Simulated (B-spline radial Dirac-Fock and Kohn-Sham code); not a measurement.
Auger decay of the 2p3/2 hole in Cf³⁺

System: californium as Cf³⁺, configuration [Rn] 5f8 7p1 (not the ground configuration).

Input of the calculation (task.json; shells as n, l, electrons):

```json
{"items": [{
  "Z": 98,
  "q": 3,
  "cfg": [[1, 0, 2], [2, 0, 2], [2, 1, 6], [3, 0, 2], [3, 1, 6], [3, 2, 10], [4, 0, 2], [4, 1, 6], [4, 2, 10], [4, 3, 14], [5, 0, 2], [5, 1, 6], [5, 2, 10], [5, 3, 8], [6, 0, 2], [6, 1, 6], [7, 1, 1]],
  "A": 251,
  "rrms": 5.8435,
  "do": ["binding", "quiet", "decay"],
  "holes": ["K", "L1", "L2", "L3", "M1", "M2", "M3", "M4", "M5", "N1", "N2", "N3", "N4", "N5", "N6", "N7"]
}]}
```

Run with: `python xray_run.py task.json out`

Method: independent-particle rates on relativistic LDA orbitals of the hole state (multipoles up to L = 3, Coulomb Auger matrix elements, transition energies from Dirac-Fock). Computed with a radial finite-basis atomic code. Kinetic energies are configuration averages from the vacuum level; the two-hole energies are estimated from single-hole states.

```tsv
transition	kinetic energy (eV)	width (meV)	share (%)
L3-M1M3	7879.3	155	3.1
L3-M2M3	8279.2	267	5.4
L3-M1M5	8739.2	55.6	1.1
L3-M2M5	9145.7	87.3	1.8
L3-M3M3	9512.8	285	5.8
L3-M3M4	10145.4	326	6.6
L3-M3M5	10389.9	401	8.1
L3-M4M4	10773.4	44.4	0.9
L3-M4M5	11010.7	863	17.5
L3-M5M5	11252.1	531	10.8
L3-M2N3	12155.8	46.8	0.9
L3-M3N1	12856.3	42.2	0.9
L3-M3N2	13045.7	65.4	1.3
L3-M3N3	13386.3	123	2.5
L3-M3N4	13684.4	77.4	1.6
L3-M3N5	13746.1	93.3	1.9
L3-M4N3	14024.0	52.1	1.1
L3-M5N3	14261.5	72.3	1.5
L3-M4N5	14384.4	143	2.9
L3-M5N4	14560.1	174	3.5
L3-M5N5	14622.9	203	4.1
L3-M5N6	15017.9	53.6	1.1
L3-M5N7	15036.5	45.4	0.9
L3-M5O5	15458.1	41.9	0.8
```

The listed channels hold 86 % of the non-radiative rate. Summed by principal shells, of 4.93 eV in all: LMM 62.0 %, LMN 27.7 %, LMO 5.7 %, LNN 2.8 %, LNO 1.2 %, LMP 0.4 %.
